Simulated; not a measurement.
Values are calculated unless marked as measured or tabulated.
Neutral francium inside a hard spherical wall (all orbitals vanish at R), configuration held at [Rn] 7s1 and not refilled when levels cross. Level of theory: scalar-relativistic Kohn-Sham, LDA (Slater exchange, VWN5 correlation), spin-polarised, spherical densities, point nucleus; open shells are filled with parallel spins first (spin-orbit coupling, left out, can overturn this in heavy ions) (a radial shooting solver on a logarithmic mesh with Libxc functionals). Eigenvalues in eV for spin up, with the zero of energy where the potential of the charges vanishes at infinity; a dash marks a level that is unbound or too diffuse for the functional's potential to be trusted. A positive occupied level is held by the wall or, in an anion where self-interaction has pushed it up, behind a barrier. The pressure on the wall is -dE/dV.

| R (bohr) | E (hartree) | kinetic (hartree) | e(5d) | e(6s) | e(6p) | e(7s) | e(7p, empty) | e(6d, empty) | pressure (GPa) |
|---|---|---|---|---|---|---|---|---|---|
| free | -24246.1351 | 27931.053 | -57.671 | -28.674 | -12.342 | -2.499 | -0.742 | -0.428 | 0 |
| 20 | -24246.1351 | 27931.053 | -57.670 | -28.674 | -12.342 | -2.499 | -0.735 | -0.423 | < 0.0001 |
| 15 | -24246.1350 | 27931.054 | -57.655 | -28.659 | -12.327 | -2.487 | -0.662 | -0.382 | 0.00105 |
| 12 | -24246.1337 | 27931.064 | -57.566 | -28.572 | -12.244 | -2.408 | -0.390 | -0.234 | 0.0166 |
| 10 | -24246.1291 | 27931.094 | -57.364 | -28.375 | -12.059 | -2.178 | 0.203 | 0.071 | 0.103 |
| 8 | -24246.1090 | 27931.194 | -56.883 | -27.913 | -11.633 | -1.395 | 1.878 | 0.841 | 0.711 |
| 5 | -24245.7919 | 27932.637 | -53.479 | -24.983 | -8.873 | 6.947 | 15.514 | 6.334 | 34.3 |
| 4 | -24245.0148 | 27936.040 | -48.222 | -20.723 | -4.203 | 21.384 | 35.299 | 14.530 | 214 |
| 2.5 | -24234.7802 | 27974.400 | -18.860 | 10.953 | 36.837 | 133.68 | 169.03 | 76.710 | 7900 |
| 2 | -24214.8010 | 28043.739 | 13.838 | 62.286 | 102.45 | 284.06 | 337.38 | 162.84 | 40800 |
| 1.5 | -24138.1102 | 28283.333 | 104.51 | 242.22 | 315.39 | 704.61 | 791.38 | 409.18 | 310000 |

Timing: 11 timed runs behind this needed 0.25 to 0.36 s of wall time each (median 0.3 s), on one thread (processor not recorded).
